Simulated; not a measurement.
`CB([SiH3])BCl` + NH₃ → `CB(N)[SiH3]` + `BCl`  (cleavage of the B–B bond)

Gas-phase electronic energies from the program, PBE0-D4/def2-TZVP geometries. CCSD(T)/CBS adds triple-zeta CCSD(T) − MP2 to the extrapolated MP2 energy (def2 sets, frozen cores). This one scheme is used for every species. Functionals use def2-TZVPP. B3LYP here is the variant with VWN-RPA as its local correlation; programs differ in this. Each species was taken in one conformer, which may not be the lowest.

`CB([SiH3])BCl`:

Z-matrix (Å, degrees):
```
C
B 1 1.560
H 1 1.092 2 114.8
H 1 1.104 2 103.4 3 -115.0
H 1 1.092 2 115.6 3 129.7
Si 2 2.032 1 118.3 3 -152.3
B 2 1.649 1 126.5 3 28.4
H 6 1.493 2 106.2 1 81.2
H 6 1.488 2 115.1 1 -159.5
H 6 1.491 2 111.0 1 -35.9
Cl 7 1.758 2 118.0 1 -94.9
H 7 1.197 2 126.0 1 89.3
```

NH₃:

```xyz
4

N    -0.264   -0.006    0.098
H    -0.235   -0.108   -0.909
H     0.199    0.866    0.322
H     0.300   -0.751    0.489
```

`CB(N)[SiH3]`:

Cartesian coordinates in Å:
```
C -0.523 -0.635 1.402
B -0.059 0.253 0.190
N -0.050 1.641 0.298
Si 0.538 -0.573 -1.564
H 0.271 -1.329 1.701
H -0.814 -0.058 2.286
H -1.372 -1.266 1.118
H 0.236 2.258 -0.444
H -0.331 2.125 1.137
H -0.538 -1.407 -2.174
H 1.718 -1.468 -1.376
H 0.924 0.459 -2.574
```

`BCl`:

```xyz
4

B    -0.008   -0.028    0.150
Cl    0.087    0.286   -1.552
H    -1.081   -0.002    0.666
H     1.002   -0.257    0.736
```

```
             level  ΔE (kJ/mol)  difference from CCSD(T)/CBS
         r2SCAN-D4       -137.9                          4.4
          B3LYP-D4       -142.6                         -0.3
           ωB97M-V       -146.7                         -4.4
               PBE       -136.3                          6.0
            r2SCAN       -138.8                          3.5
             B3LYP       -146.6                         -4.3
    MP2/def2-TZVPP       -150.1                         -7.8
     HF/def2-QZVPP       -152.0                         -9.7
SCS-MP2/def2-QZVPP       -149.0                         -6.7
      HF/CBS(def2)       -152.0                         -9.7
       CCSD(T)/CBS       -142.3                            0
```

Largest T1 diagnostic among the species: 0.013.

The D4 term adds +4.0 kJ/mol with B3LYP and +2.6 kJ/mol with PBE0; it sums over pairs of atoms, weighted by their polarisabilities, and B3LYP, whose exchange is more repulsive, gets the larger term. From PBE to PBE0 (25 % exact exchange), in def2-TZVPP and without D4, ΔE moves by −3.3 kJ/mol.

CCSD(T)/CBS has its own doubt, a few kJ/mol and more with outer-core shells, so smaller differences from it don't rank the levels.

Wall times of runs on species here (4 to 12 atoms): B97M-V/def2-TZVPP single point (3 runs), 1.2 to 17 s each on 2 threads; B3LYP-D4/def2-TZVPP single point (4 runs), 0.7 to 8.5 s each on 2 to 4 threads; PBE0-D4/def2-TZVP vibrational analysis (3 runs), 3.1 s to 3.9 min each on 2 threads; CCSD(T)/def2-QZVPP single point (2 runs), 6.5 to 10 s each on 2 threads; PBE0-D4/def2-TZVP relaxation (4 runs), 2.4 to 73 s each on 2 to 4 threads; CCSD(T)/def2-TZVPP single point (4 runs), 1.1 s to 12 min each on 2 to 4 threads. They ran on AMD EPYC 7R13 or Arm Neoverse V1 (where recorded). Some hosts were shared with other jobs. The program was a development build.
